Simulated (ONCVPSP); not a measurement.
**V (Z = 23): ONCV pseudisation with LDA (Perdew-Zunger), scalar-relativistic reference atom.**

```
Element                 : V (Z = 23)
Generator               : ONCVPSP 4.0.1
Type                    : optimised norm-conserving Vanderbilt (ONCV)
Functional              : LDA (Perdew-Zunger)
Relativity              : scalar-relativistic
Frozen core             : [Ar]
Valence charge          : 5
Reference configuration : 3d3 4s2
Partial waves           : 4s: rc 2.10 bohr, ncon 3, nbas 8, qcut 3.6 1/bohr, 1 projector; p scattering state at 0.21 Ha: rc 2.10 bohr, ncon 3, nbas 7, qcut 3.6 1/bohr, 2 projectors, debl 0.9 Ha; 3d: rc 2.05 bohr, ncon 3, nbas 7, qcut 6.6 1/bohr, 1 projector
Local potential         : polynomial inside 1.95 bohr (lpopt 5, dvloc0 -1 Ha)
Core correction         : polynomial model core, fcfact 0.45
```

(1) Estimate the cutoffs (Ha) at which the residual kinetic energy of the hardest occupied pseudo-wave falls to 1 and 0.1 mHa per electron.

(2) What does a ghost test show?

(3) Which valence shell sets the plane-wave cutoff?

Answers

(1) 19 Ha and 21 Ha.

(2) Ghosts flagged at negative energy: s at -15.1 eV, p at -28.6 eV; no localised positive-energy state flagged. A true bound ghost makes a file unfit for plane-wave use.

(3) 3d: 19 Ha for 1 mHa per electron, against 3 Ha for 4s.

4 of 4 tests not solved or not reliable.

The ONCVPSP run behind this needed 3.8 s of wall time on one thread (processor not recorded).
